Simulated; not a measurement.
Species: Fl. Configuration: [Rn] 5f14 6d10 7s2 7p2 (a chosen configuration; the ground configuration is not known). All-electron calculation, Dirac Kohn-Sham, PBEsol, spin-unpolarised, spherical densities, point nucleus; open shells fill j = l - 1/2 first. Program: a radial shooting solver on a logarithmic mesh with Libxc functionals.

Normalised radial functions P(r) = r R(r) (large component), r in bohr:

r	5f7/2	7s1/2
0.001404	0.0000	0.0701
0.001965	0.0000	0.0757
0.002728	0.0000	0.0777
0.003817	0.0000	0.0731
0.005299	0.0001	0.0587
0.007415	0.0002	0.0305
0.01029	0.0006	-0.0110
0.0144	0.0021	-0.0617
0.02016	0.0067	-0.1018
0.02798	0.0197	-0.1000
0.03916	0.0552	-0.0291
0.05436	0.1369	0.0873
0.07606	0.3027	0.1491
0.1056	0.5466	0.0375
0.1478	0.7653	-0.1688
0.2051	0.6841	-0.1431
0.287	0.0755	0.1733
0.3984	-0.8091	0.2358
0.5575	-1.3429	-0.1954
0.774	-1.1592	-0.3951
1.083	-0.6148	0.0870
1.503	-0.2088	0.6645
2.104	-0.0409	0.7730
2.921	-0.0045	0.4998
4.087	-0.0002	0.1950
5.673	0.0000	0.0458
7.939	0.0000	0.0052
11.02	0.0000	0.0003
15.42	0.0000	0.0000

5f7/2: eigenvalue -90.646 eV, 1 radial node at r = 0.296 bohr, <r> = 0.683 bohr, 90 % of the charge inside 1.02 bohr. 7s1/2: eigenvalue -13.502 eV, 6 radial nodes at r = 0.00952, 0.0427, 0.112, 0.242, 0.489, 1.04 bohr, <r> = 2.19 bohr, 90 % of the charge inside 3.20 bohr.

The run behind this took 0.33 s of wall time on one thread (processor not recorded).
